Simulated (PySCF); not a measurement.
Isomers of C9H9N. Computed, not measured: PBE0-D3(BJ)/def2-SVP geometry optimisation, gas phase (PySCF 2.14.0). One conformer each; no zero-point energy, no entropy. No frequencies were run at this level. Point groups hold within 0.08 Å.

Task: Rank from lowest to highest electronic energy at this level (kJ/mol).
A. `[N:1]#[C:2][CH2:3][C:4]1=[CH:5][C@@H:6]2[CH:7]=[CH:8][C@H:9]1[CH2:10]2` with C2–C3–C4–C5 -131°
B. `[NH2:1][CH2:2][C:3]#[C:4][c:5]1[cH:6][cH:7][cH:8][cH:9][cH:10]1` with H–N1–C2–C3 58° and -58°
C. `[H]/[N:1]=[CH:2]\[c:3]1[cH:4][cH:5][cH:6][c:7]2[c:8]1[CH2:9][CH2:10]2` with N1–C2–C3–C4 180°
D. `[CH2:1]=[CH:2]/[CH:3]=[CH:4]\[c:5]1[cH:6][cH:7][n:8][cH:9][cH:10]1` with C1–C2–C3–C4 175°, C3–C4–C5–C6 -37°
E. `[CH2:1]=[C:2]=[CH:3][CH2:4][c:5]1[cH:6][cH:7][cH:8][cH:9][n:10]1` with C2–C3–C4–C5 -117°, C3–C4–C5–C6 76°
F. `[N:1]#[C:2][CH2:3][CH2:4][c:5]1[cH:6][cH:7][cH:8][cH:9][cH:10]1` with C2–C3–C4–C5 65°, C3–C4–C5–C6 -88°

Result: F (0.0), C (83.5), D (85.5), B (142.1), E (142.7), A (189.1).

As drawn, the lowest has an aromatic ring, which the highest lacks; the highest has a C=C bond outside aromatic rings, which the lowest lacks. Neighbours about 10 kJ/mol apart or less ([H]/N=C\c1cccc2c1CC2 and C=C/C=C\c1ccncc1; NCC#Cc1ccccc1 and C=C=CCc1ccccn1) can change places with a better method, another conformer or zero-point energy.

| SMILES | E (Eh) | E rel (kJ/mol) | dipole (D) | point group | A, B, C (MHz) |
| --- | --- | --- | --- | --- | --- |
| N#CCCc1ccccc1 | -402.36255 | 0.0 | 3.62 | C1 | 2570, 907.9, 758.2 |
| [H]/N=C\c1cccc2c1CC2 | -402.33076 | 83.5 | 2.97 | Cs | 2004, 1389, 829.2 |
| C=C/C=C\c1ccncc1 | -402.32998 | 85.5 | 2.51 | C1 | 3402, 744.0, 637.5 |
| NCC#Cc1ccccc1 | -402.30844 | 142.1 | 1.10 | near Cs | 4548, 550.6, 493.9 |
| C=C=CCc1ccccn1 | -402.30819 | 142.7 | 1.89 | C1 | 3587, 699.4, 618.0 |
| N#CCC1=C[C@@H]2C=C[C@H]1C2 | -402.29053 | 189.1 | 3.88 | C1 | 3217, 911.9, 882.3 |

Task: As an exercise, what shares would exp(−E/RT) give at 2000 K from these electronic energies alone (no entropy, no degeneracies)?

Result: RT = 16.629 kJ/mol: N#CCCc1ccccc1 98.7 %, [H]/N=C\c1cccc2c1CC2 0.7 %, C=C/C=C\c1ccncc1 0.6 %, NCC#Cc1ccccc1 under 0.1 %, C=C=CCc1ccccn1 under 0.1 %, N#CCC1=C[C@@H]2C=C[C@H]1C2 under 0.1 %.

Time and hardware: 6 timed runs behind this (PBE0-D3(BJ)/def2-SVP geometry optimisation; inputs of 19 atoms) needed 84 s to 2.8 min of wall time each (median 2.2 min), on one thread (processor not recorded).
